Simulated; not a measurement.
Species: Db. Configuration: [Rn] 5f14 6d3 7s2.

All-electron calculation, scalar-relativistic Kohn-Sham, PBEsol, spin-polarised, spherical densities, point nucleus; open shells are filled with parallel spins first (spin-orbit coupling, left out, can overturn this in heavy ions). Program: a radial shooting solver on a logarithmic mesh with Libxc functionals.

Energy parts (eV):
| part | energy |
|---|---|
| total | -1075139.88 |
| kinetic | 1366276.35 |
| electron-nucleus | -2815844.26 |
| Hartree | 390631.43 |
| exchange-correlation | -16203.40 |

Orbitals (lengths in bohr, moments of r in powers of bohr; r(max) is where P^2 peaks):
| orbital | occ. | eigenvalue (eV) | r(max) | <1/r> | <r^4> |
|---|---|---|---|---|---|
| 1s down | 1 | -162325.7 | 0.006168 | 161.9 | 9.188e-08 |
| 1s up | 1 | -162325.7 | 0.006168 | 161.9 | 9.188e-08 |
| 2s up | 1 | -32036.94 | 0.03865 | 38.14 | 0.00001170 |
| 2s down | 1 | -32036.90 | 0.03865 | 38.14 | 0.00001170 |
| 2p up | 3 | -24995.37 | 0.03477 | 28.72 | 0.00001276 |
| 2p down | 3 | -24995.32 | 0.03477 | 28.72 | 0.00001276 |
| 3s up | 1 | -8417.348 | 0.1109 | 13.76 | 0.0004138 |
| 3s down | 1 | -8417.337 | 0.1109 | 13.76 | 0.0004138 |
| 3p up | 3 | -6521.638 | 0.1176 | 11.19 | 0.0005660 |
| 3p down | 3 | -6521.627 | 0.1176 | 11.19 | 0.0005660 |
| 3d up | 5 | -5231.933 | 0.09690 | 10.19 | 0.0004480 |
| 3d down | 5 | -5231.906 | 0.09690 | 10.19 | 0.0004480 |
| 4s up | 1 | -2307.721 | 0.2457 | 6.023 | 0.007878 |
| 4s down | 1 | -2307.688 | 0.2457 | 6.023 | 0.007878 |
| 4p up | 3 | -1693.679 | 0.2704 | 5.037 | 0.01206 |
| 4p down | 3 | -1693.648 | 0.2704 | 5.037 | 0.01206 |
| 4d up | 5 | -1202.263 | 0.2728 | 4.530 | 0.01471 |
| 4d down | 5 | -1202.226 | 0.2728 | 4.530 | 0.01471 |
| 4f up | 7 | -721.5645 | 0.2315 | 4.186 | 0.01415 |
| 4f down | 7 | -721.5309 | 0.2315 | 4.186 | 0.01414 |
| 5s up | 1 | -553.3975 | 0.4950 | 2.818 | 0.1215 |
| 5s down | 1 | -553.3196 | 0.4950 | 2.818 | 0.1215 |
| 5p up | 3 | -353.5059 | 0.5604 | 2.347 | 0.2153 |
| 5p down | 3 | -353.4419 | 0.5605 | 2.346 | 0.2153 |
| 5d up | 5 | -180.7889 | 0.6210 | 1.983 | 0.3979 |
| 5d down | 5 | -180.7252 | 0.6210 | 1.983 | 0.3971 |
| 6s up | 1 | -84.4259 | 1.019 | 1.210 | 2.704 |
| 6s down | 1 | -83.9436 | 1.018 | 1.215 | 2.655 |
| 6p up | 3 | -37.1643 | 1.252 | 0.9144 | 7.794 |
| 6p down | 3 | -36.1252 | 1.246 | 0.9228 | 7.542 |
| 5f up | 7 | -23.2795 | 0.7223 | 1.461 | 1.869 |
| 5f down | 7 | -23.0148 | 0.7219 | 1.468 | 1.781 |
| 7s up | 1 | -6.9530 | 2.611 | 0.4099 | 177.0 |
| 7s down | 1 | -5.5274 | 2.657 | 0.3946 | 218.1 |
| 6d up | 3 | -3.4668 | 1.843 | 0.5184 | 119.5 |
| 6d down | 0 | -1.9524 | 1.826 | 0.5027 | 183.6 |

The highest occupied level is 6d up at -3.467 eV. Spin moment in Bohr magnetons: 3.

The run behind this needed 0.64 s of wall time on one thread (processor not recorded).
